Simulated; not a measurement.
Reactions of CH$_{6}$BFO$_{2}$Si, SMILES `OB([SiH3])OCF`.

Calculated with an electronic-structure code (gas phase, PBE0-D4/def2-TZVP geometries, no zero-point term in ΔE). CCSD(T)/CBS adds triple-zeta CCSD(T) − MP2 to the extrapolated MP2 energy (def2 sets, frozen cores). This one scheme is used for every species. Elements past krypton have def2 core potentials. For As, Se, Te outer-core shells are correlated without core-valence functions, which leaves a few kJ/mol of doubt a bond. Scalar relativity is left out up to krypton. One conformer a species, not always the lowest.

```tsv
reaction	MP2/CBS(def2) (kcal/mol)	CCSD(T)/CBS(def2) (kcal/mol)
`OB([SiH3])OCF` + `OC[SeH]` → `OC[Se]CF` + `OB(O)[SiH3]`	-6.6	-4.8
`OB([SiH3])OCF` + `C1[SiH2][Te]1` → `[SiH3]C1[SiH2][Te]1` + `OBOCF`	-15.1	-12.3
`OB([SiH3])OCF` + `CO[AsH2]` → `CO[AsH][SiH3]` + `OBOCF`	-13.0	-11.3
`OB([SiH3])OCF` + `N[SiH](N)O` → `N[SiH](N)O[SiH3]` + `OBOCF`	-34.4	-32.5
`OB([SiH3])OCF` + `NC=O` → `O=CN[SiH3]` + `OBOCF`	-21.8	-19.9
`OB([SiH3])OCF` + `OCS` → `FCOCS` + `OB(O)[SiH3]`	-4.0	-3.5
`OB([SiH3])OCF` + `CBS` → `CBS[SiH3]` + `OBOCF`	-22.3	-19.6
`OB([SiH3])OCF` + `NC[SiH2]S` → `NC[SiH2]S[SiH3]` + `OBOCF`	-25.3	-22.5
```

Largest T1 diagnostic: 0.016, for `NC=O`.

Wall-clock times of runs on species here: PBE0-D4/def2-TZVP vibrational analysis (13 runs), 7 s to 13 min each. They ran on 2 to 4 threads of various AMD EPYC, Arm Neoverse and Intel Xeon processors (where recorded). Some shared hosts; development build.
